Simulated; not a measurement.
One elementary step

Start structure (CH4AlCl2F, closed shell), relaxed at PBE0-D4/def2-TZVP:

```
atom    x (Å)    y (Å)    z (Å)
 Al1  -0.2084  -0.8064   0.4024
  C2  -0.4945   1.0771   0.0208
 Cl3  -1.3846  -2.2532  -0.5707
 Cl4   0.6517  -1.3742   2.2359
  H5   1.6693  -0.1083  -1.1704
  F6   1.4960  -0.9409  -0.7920
  H7  -1.3814   1.4253   0.5592
  H8  -0.6826   1.2716  -1.0397
  H9   0.3346   1.7090   0.3545
```

The step: CH₃AlCl₂ ([CH3][Al]([Cl])[Cl]) + HF → AlCl₂F ([F][Al]([Cl])[Cl]) + CH₄; bonds formed: C2–H5; dative contacts that become bonds: Al1–F6; bonds broken: Al1–C2, H5–F6. Computed with an electronic-structure code (basis: def2-TZVPP and def2-QZVPP); correlated methods freeze the cores. Extrapolation: Hartree–Fock as exp(−7.88 √X), correlation as X^−2.97. Energies below are by CCSD(T) at an estimated basis limit (MP2 extrapolated from triple and quadruple zeta, plus CCSD(T) − MP2 in triple zeta).

(1) What are the electronic barrier and the energy of the step, from the start structure to the end structure? (An estimate is asked for; the value comes from the calculation.)

T1 diagnostic: at most 0.010.

## Answers

(1) The calculation gives: Barrier 7.15 kcal/mol; step energy -35.27 kcal/mol (downhill); reverse barrier, their difference, 42.42 kcal/mol. Barrier and step energy count from the start structure, the reverse barrier from the end structure.

The saddle point: One imaginary mode of 619i cm⁻¹.
```csv
pair,start (Å),saddle (Å),end (Å)
Al1–F6,2.09,1.89,1.64
C2–H5,2.74,1.59,1.10
Al1–C2,1.94,2.03,2.65
H5–F6,0.93,1.06,2.31
```

Zero-point energy (harmonic, PBE0-D4): ZPE is 31.62 kcal/mol at the start and 30.53 kcal/mol at the saddle, so the barrier goes from 7.15 to 6.06 kcal/mol.

Labels in which every atom is bracketed show which atoms are joined, not bond orders.

For scale, one of the runs: CCSD(T)/def2-TZVPP, 244 basis functions, launched by `dft run in.yaml --threads 4 --pin off --events-out ev --progress --plain --max-ram 9574MiB`. The run took 2.4 min on 4 CPU threads of an Arm Neoverse V1 (shared host), with 4.6 GiB of host memory at its peak.
